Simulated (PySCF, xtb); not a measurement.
C4H8NO, SMILES CN(C)C(=O)[CH2], multiplicity 2.

Harmonic wavenumbers (cm⁻¹) from GFN2-xTB (xtb) at its own minimum, in rising order: 55, 112, 150, 191, 259, 324, 402, 444, 553, 579, 704, 770, 974, 1023, 1048, 1085, 1104, 1174, 1279, 1311, 1379, 1390, 1417, 1459, 1471, 1483, 1489, 1563, 2926, 2942, 2967, 2997, 3023, 3031, 3134, 3182.

### Question
What does r2SCAN-D4/def2-SVP run with PySCF give at its own minimum? (An estimate is asked for; the answer gives what the named calculation found.)

### Answer
80, 113, 146, 211, 247, 345, 418, 461, 589, 603, 734, 756, 979, 1015, 1067, 1107, 1153, 1211, 1306, 1385, 1397, 1437, 1444, 1468, 1468, 1475, 1515, 1685, 2991, 3002, 3074, 3089, 3155, 3169, 3180, 3295. Paired by order, the mean absolute difference is 41 cm⁻¹ and the zero-point energies are 70.6 and 72.6 kcal/mol.
